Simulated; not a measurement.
Input and output for C₄H₆O₂Zn, SMILES `[CH3][Zn-]1[O]C=CC=[O+]1`.

```yaml
crystal:
  periodic: [false, false, false]
  atoms:
    - {symbol: C, position_ang: [0.021896, -1.214596, 2.684641]}
    - {symbol: Zn, position_ang: [0.007391, -0.411286, 0.914097]}
    - {symbol: O, position_ang: [-0.066660, -1.154903, -0.909771]}
    - {symbol: C, position_ang: [-0.067626, -0.458719, -1.960457]}
    - {symbol: C, position_ang: [-0.018459, 0.929669, -2.053969]}
    - {symbol: C, position_ang: [0.040521, 1.777295, -0.950988]}
    - {symbol: O, position_ang: [0.059286, 1.448834, 0.265819]}
    - {symbol: H, position_ang: [-0.601441, -2.110488, 2.709396]}
    - {symbol: H, position_ang: [-0.347553, -0.513091, 3.434781]}
    - {symbol: H, position_ang: [1.037949, -1.504006, 2.962895]}
    - {symbol: H, position_ang: [-0.112848, -1.020677, -2.903728]}
    - {symbol: H, position_ang: [-0.027053, 1.375048, -3.039683]}
    - {symbol: H, position_ang: [0.074609, 2.856920, -1.153042]}
basis:
  gaussian: {orbitals: def2-TZVPP}
hamiltonian: {xc: {name: B3LYP5}}
output: {forces: true}
```

```sh
$ dft run in.yaml --threads 8 --pin off --events-out ev --progress --plain --max-ram 18278MiB
```

It prints (some lines left out):

```
Functional definition: B3LYP5
1940 factors; their error is unknown
mean field evaluation 1: about -56740.4116 eV, gradient 9.6e1 eV
mean field evaluation 2: about -56721.5028 eV, gradient 1.5e2 eV
mean field evaluation 4: about -56757.3192 eV, gradient 9.5e0 eV
mean field evaluation 8: about -56757.4723 eV, gradient 3.0e-1 eV
mean field evaluation 16: about -56757.5357 eV, gradient 9.8e-3 eV
mean field -56757.53574542 eV, -2085.8009670046 hartree, gradient 3.3e-5 eV, S^2 0.000000; 0 other end points of the search recorded, 0 dependent functions left out
reference -56757.53606376 eV, -2085.8009787034 hartree; 38, 38 occupied and 296, 296 virtual orbitals, 1940 factors
Total energy: -56757.53606376 eV, -2085.8009787034 hartree
Atom 0 at     0.021896    -1.214596     2.684641 Å, force     0.003143    -0.100110     0.221081 eV/Å
Atom 1 at     0.007391    -0.411286     0.914097 Å, force    -0.002732    -0.033233     0.074391 eV/Å
Atom 2 at    -0.066660    -1.154903    -0.909771 Å, force    -0.004507    -0.242185     0.167329 eV/Å
Atom 3 at    -0.067626    -0.458719    -1.960457 Å, force    -0.010279    -0.007180    -0.407231 eV/Å
Atom 4 at    -0.018459     0.929669    -2.053969 Å, force    -0.001255     0.065634    -0.147989 eV/Å
Atom 5 at     0.040521     1.777295    -0.950988 Å, force     0.004606     0.310610    -0.261713 eV/Å
Atom 6 at     0.059286     1.448834     0.265819 Å, force     0.008968     0.034999     0.291022 eV/Å
Atom 7 at    -0.601441    -2.110488     2.709396 Å, force     0.028700     0.037381     0.007043 eV/Å
Atom 8 at    -0.347553    -0.513091     3.434781 Å, force     0.016993    -0.035717    -0.026967 eV/Å
Atom 9 at     1.037949    -1.504006     2.962895 Å, force    -0.045151     0.008915    -0.003935 eV/Å
Atom 10 at    -0.112848    -1.020677    -2.903728 Å, force     0.002403     0.026819     0.038757 eV/Å
Atom 11 at    -0.027053     1.375048    -3.039683 Å, force     0.000038    -0.018928     0.042633 eV/Å
Atom 12 at     0.074609     2.856920    -1.153042 Å, force    -0.000928    -0.047005     0.005580 eV/Å
Dipole moment:    -0.001675     0.196623    -0.435546 e Å
```

It took 6.5 s on 8 threads of an Arm Neoverse V1 on a shared host, with 1.4 GiB of host memory at the peak.
